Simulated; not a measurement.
Group exchange: C3H6 + C3H10OSi → C2H6Si + C4H10O

Species: C3H6 (propene) `C=CC`, singlet; C3H10OSi `CC(C)O[SiH3]`, singlet; C2H6Si (vinylsilane) `C=C[SiH3]`, singlet; C4H10O (2-methoxypropane) `COC(C)C`, singlet. The partners trade CH3 for SiH3: C–CH3 and O–SiH3 bonds give way to C–SiH3 and O–CH3.

Shapes, held fixed at every level: PBE0-D4/def2-TZVP. Flexible molecules stand in one conformer, not always the lowest. Programs: an electronic-structure code. The zero-point and thermal change to 298 K, harmonic and unscaled (PBE0-D4/def2-TZVP), is -0.8 kJ/mol.

| level | kind | ΔH(298 K) (kJ/mol) | less CCSD(T)/CBS estimate | core time (sum over the molecules) |
| --- | --- | --- | --- | --- |
| SPW92/def2-TZVPP | LDA | +132.1 | -9.8 | 18 s |
| B3LYP-D4/def2-TZVPP | global hybrid | +140.2 | -1.7 | 62 s |
| BHLYP-D4/def2-TZVPP | global hybrid | +145.9 | +4.0 | 40 s |
| r2SCAN0-D4/def2-TZVPP | global hybrid | +142.5 | +0.6 | 59 s |
| B2PLYP/def2-TZVPP | double hybrid | +142.2 | +0.3 | 66 s |
| CCSD(T)/def2-TZVPP | coupled cluster or CI | +139.3 | -2.6 | 1.7 h |
| CCSD(T)/CBS estimate | coupled cluster or CI | +141.9 | 0.0 | 1.8 h |

The highest level, CCSD(T)/CBS estimate, gives ΔH(298 K) = +141.9 kJ/mol; the levels span +132.1 to +145.9. The column of differences is taken from that level and isn't an error. No measured value is set beside it here. The CBS estimate extrapolates MP2 from def2-TZVPP and def2-QZVPP and adds CCSD(T) − MP2 in the triple-zeta set, cores frozen. Core time is wall time times threads, on shared x86 and Arm servers, and rough.

Cost: 28 of the runs behind this (inputs of 9 to 15 atoms) took 0.6 s to 17 min of wall time each (median 4.8 s), on 2 to 4 threads of Arm Neoverse V2 (where recorded). Of these: BHLYP-D4/def2-TZVPP single point (4 runs), 1.1 to 4.1 s each; CCSD(T)/def2-TZVPP single point (4 runs), 11 s to 17 min each. Each time covers all that its run computed. Some hosts were shared, so the times are rough. The program was a development build.
